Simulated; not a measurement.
Fl, configuration [Rn] 5f14 6d8.5 7s1 7p4.5 (fractional occupations, a model configuration). Method: Dirac Kohn-Sham, PBE, spin-unpolarised, spherical densities, finite nucleus; open shells fill j = l - 1/2 first; Fermi nuclear charge, rms radius 6.1 fm (estimated from 0.836 A^(1/3) + 0.57 fm); computed with a radial shooting solver on a logarithmic mesh with Libxc functionals.

Unscreened Slater integrals over Kohn-Sham orbitals (eV). Large and small components are both included.

\begin{tabular}{lr}
integral & value \\ \hline
F0(7p3/2,7p3/2) & 7.1210 \\
F2(7p3/2,7p3/2) & 3.8054 \\
F0(7p3/2,7p1/2) & 8.1088 \\
G2(7p3/2,7p1/2) & 3.5088 \\
F0(7p3/2,7s1/2) & 8.4839 \\
G1(7p3/2,7s1/2) & 3.4110 \\
F0(7p3/2,6d5/2) & 8.8661 \\
F2(7p3/2,6d5/2) & 2.8022 \\
G1(7p3/2,6d5/2) & 1.1041 \\
G3(7p3/2,6d5/2) & 0.90846 \\
F0(7p1/2,7p1/2) & 9.8689 \\
F0(7p1/2,7s1/2) & 10.671 \\
G1(7p1/2,7s1/2) & 7.1130 \\
F0(7p1/2,6d5/2) & 11.614 \\
G3(7p1/2,6d5/2) & 2.6445 \\
F0(7s1/2,7s1/2) & 11.756 \\
F0(7s1/2,6d5/2) & 13.187 \\
G2(7s1/2,6d5/2) & 4.6623 \\
F0(6d5/2,6d5/2) & 15.939 \\
F2(6d5/2,6d5/2) & 8.5440 \\
F4(6d5/2,6d5/2) & 5.7682 \\
\end{tabular}

The calculation behind this took 0.23 s (wall time) on one thread (processor not recorded).
